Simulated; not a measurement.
Results of a calculation; reference values are marked as such.
Species: Md4+. Configuration: [Rn] 5f11 (the NIST ground configuration). Code: a radial shooting solver on a logarithmic mesh with Libxc functionals. Model: Dirac Kohn-Sham, PBE, spin-unpolarised, spherical densities, point nucleus; open shells are shared between the two j in proportion to 2j + 1.

Normalised radial functions P(r) = r R(r) (large component), r in bohr:

r           6p1/2    6d3/2
0.001934   0.0359   0.0002
0.002621   0.0470   0.0003
0.003552   0.0619   0.0007
0.004814   0.0819   0.0013
0.006524   0.1076   0.0027
0.008771   0.1380   0.0053
0.01189    0.1717   0.0105
0.01611    0.1994   0.0204
0.02183    0.2043   0.0384
0.02959    0.1618   0.0682
0.0401     0.0504   0.1107
0.05435   -0.1186   0.1574
0.07307   -0.2613   0.1803
0.09903   -0.2448   0.1363
0.1342     0.0164  -0.0044
0.1819     0.3384  -0.1847
0.2465     0.3142  -0.2403
0.3341    -0.1734  -0.0442
0.4492    -0.5619   0.2652
0.6088    -0.2501   0.3650
0.825      0.5514   0.0633
1.118      1.0300  -0.4271
1.515      0.8753  -0.7590
2.054      0.4386  -0.7586
2.761      0.1332  -0.5124
3.742      0.0203  -0.2172
5.072      0.0013  -0.0504
6.873      0.0000  -0.0054

6p1/2: eigenvalue -82.211 eV, 4 radial nodes at r = 0.0442, 0.132, 0.305, 0.673 bohr, <r> = 1.32 bohr, 90 % of the charge inside 1.89 bohr. 6d3/2 (empty): eigenvalue -36.302 eV, 3 radial nodes at r = 0.133, 0.349, 0.860 bohr, <r> = 2.04 bohr, 90 % of the charge inside 2.99 bohr.

The calculation behind this took 0.23 s (wall time) on one thread (processor not recorded).
